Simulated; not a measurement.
Numerical settings for the nobelium ion No+, [Rn] 5f14 7s1. Method: Dirac Kohn-Sham, BLYP, spin-unpolarised, spherical densities, finite nucleus; Fermi nuclear charge, rms radius 5.9 fm (estimated from 0.836 A^(1/3) + 0.57 fm); computed with a radial shooting solver on a logarithmic mesh with Libxc functionals. The defaults (mesh step 0.008 in ln r, mesh end at 40 bohr or more with all orbitals vanishing there, Anderson mixing 0.5 over 9 steps, residual threshold near 1e-9 with the energy settled to 1e-9 hartree or 1e-11 of itself, here a cap of 87 iterations) give E = -36760.950 hartree and 7s1/2 at -9.868 eV in 15 iterations. Run on one thread of a shared host, so times are rough (Arm Neoverse V2): 0.18 s of CPU time, 0.18 s wall, 15 iterations on 2398 mesh points. Changes against that run (0 stands for a change within the tolerance of the run):

setting                    iterations         converged  E (mhartree)  e(7s1/2) (meV)  CPU (s)
mesh step in ln r 0.08              2                no      diverged               -     0.02
mesh step in ln r 0.005            16               yes             0               0     0.29
mesh step in ln r 0.2               4                no      diverged               -     0.01
mesh end (bohr) 12                 15               yes      +0.00722           +0.71     0.17
mesh end (bohr) 3                  15  level above zero      +1.8e+03       +3.37e+04     0.15
residual threshold 0.1             10               yes             0           -1.51     0.14
residual threshold 0.001           10               yes             0           -1.51     0.14
mixing 1.5                         19               yes             0               0     0.23
linear mixing, mixing 0.2          87                no             0               0     0.72
linear mixing, mixing 0.8          87                no        +5e+04       -1.38e+05      2.2
mixing history 2                   25               yes             0               0     0.26
iteration cap 3                     3                no           +87            -999     0.06

Settled on a wrong energy, with an occupied level pushed above zero by the early mesh end: mesh end (bohr) 3 (+1.8 hartree). Apart from these: no run marked as converged misses the energy by more than 1 mhartree. A mesh that ends early acts as a hard wall.
